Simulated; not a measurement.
Species: Cm I. Configuration: [Rn] 5f7 6d1 7s2 (the NIST ground configuration).

Method: non-relativistic Kohn-Sham, revPBE, spin-polarised, spherical densities, point nucleus; open shells are filled with parallel spins first (spin-orbit coupling, left out, can overturn this in heavy ions); relativity is left out, which matters for an element this heavy; computed with a radial shooting solver on a logarithmic mesh with Libxc functionals.

Energy parts (hartree):
| part | energy |
|---|---|
| total | -28397.5505 |
| kinetic | 28392.0884 |
| electron-nucleus | -67361.6273 |
| Hartree | 11039.2825 |
| exchange-correlation | -467.2941 |

Orbitals (lengths in bohr, moments of r in powers of bohr; <r^-3> diverges for s and p1/2; r(max) is where P^2 peaks; r(90%) holds 90 % of the orbital's charge):
| orbital | occ. | eigenvalue (hartree) | <1/r> | <r^-3> | r(90%) | r(max) |
|---|---|---|---|---|---|---|
| 1s up | 1 | -4033.235 | 95.44 | - | 0.0280 | 0.01046 |
| 1s down | 1 | -4033.235 | 95.44 | - | 0.0280 | 0.01046 |
| 2s up | 1 | -705.6523 | 22.67 | - | 0.101 | 0.05651 |
| 2s down | 1 | -705.6486 | 22.67 | - | 0.101 | 0.05651 |
| 2p up | 3 | -683.7094 | 22.72 | 32140 | 0.0893 | 0.04371 |
| 2p down | 3 | -683.7073 | 22.72 | 32140 | 0.0893 | 0.04371 |
| 3s up | 1 | -180.3650 | 8.962 | - | 0.238 | 0.1523 |
| 3s down | 1 | -180.3204 | 8.963 | - | 0.237 | 0.1523 |
| 3p up | 3 | -169.5356 | 8.929 | 7343 | 0.230 | 0.1426 |
| 3p down | 3 | -169.4946 | 8.930 | 7344 | 0.230 | 0.1426 |
| 3d up | 5 | -149.3127 | 8.885 | 1343 | 0.206 | 0.1109 |
| 3d down | 5 | -149.2826 | 8.886 | 1343 | 0.206 | 0.1109 |
| 4s up | 1 | -46.53764 | 4.094 | - | 0.491 | 0.3304 |
| 4s down | 1 | -46.52161 | 4.094 | - | 0.491 | 0.3304 |
| 4p up | 3 | -41.46362 | 4.020 | 1936 | 0.495 | 0.3266 |
| 4p down | 3 | -41.44629 | 4.020 | 1936 | 0.495 | 0.3267 |
| 4d up | 5 | -31.98677 | 3.876 | 327.0 | 0.499 | 0.3134 |
| 4d down | 5 | -31.96540 | 3.876 | 326.9 | 0.499 | 0.3135 |
| 4f up | 7 | -18.79897 | 3.655 | 86.24 | 0.495 | 0.2636 |
| 4f down | 7 | -18.76452 | 3.655 | 86.23 | 0.495 | 0.2638 |
| 5s up | 1 | -10.28497 | 1.924 | - | 0.993 | 0.6722 |
| 5s down | 1 | -10.13531 | 1.931 | - | 0.990 | 0.6708 |
| 5p up | 3 | -8.26808 | 1.835 | 476.8 | 1.04 | 0.6905 |
| 5p down | 3 | -8.11153 | 1.843 | 481.6 | 1.04 | 0.6888 |
| 5d up | 5 | -4.71345 | 1.638 | 67.96 | 1.17 | 0.7351 |
| 5d down | 5 | -4.54396 | 1.645 | 68.76 | 1.16 | 0.7326 |
| 5f up | 7 | -0.60820 | 1.183 | 9.924 | 1.74 | 0.8760 |
| 5f down | 0 | -0.43997 | 1.166 | 9.720 | 1.81 | 0.8728 |
| 6s up | 1 | -1.49788 | 0.8215 | - | 2.23 | 1.432 |
| 6s down | 1 | -1.38047 | 0.8038 | - | 2.27 | 1.449 |
| 6p up | 3 | -0.92905 | 0.7274 | 75.67 | 2.54 | 1.564 |
| 6p down | 3 | -0.83265 | 0.7071 | 69.87 | 2.61 | 1.589 |
| 6d up | 1 | -0.15138 | 0.4714 | 4.976 | 4.32 | 2.084 |
| 6d down | 0 | -0.10571 | 0.4316 | 3.957 | 4.88 | 2.169 |
| 7s up | 1 | -0.13600 | 0.2773 | - | 6.50 | 3.847 |
| 7s down | 1 | -0.11952 | 0.2613 | - | 6.87 | 4.073 |
| 7p up | 0 | -0.05542 | 0.2110 | 4.698 | 8.76 | 4.813 |
| 7p down | 0 | -0.04801 | 0.1974 | 3.842 | 9.38 | 5.064 |

The highest occupied level is 7s down at -3.252 eV. The configuration is held as typed, so some empty levels lie below it. For comparison, the ionisation energy in NIST's Atomic Spectra Database is 5.992 eV (measured). In exact Kohn-Sham theory the highest level is minus the ionisation energy, but local and semilocal functionals leave it too shallow, through self-interaction and a potential that decays too fast; potentials with the right tail come closer. Summed over all electrons, <r^2> = 110.3 bohr^2, which gives a Langevin (diamagnetic) susceptibility term of -87.4 x 10^-6 cm^3/mol.

Run time: the run behind this took 0.42 s of wall time on one thread (processor not recorded).
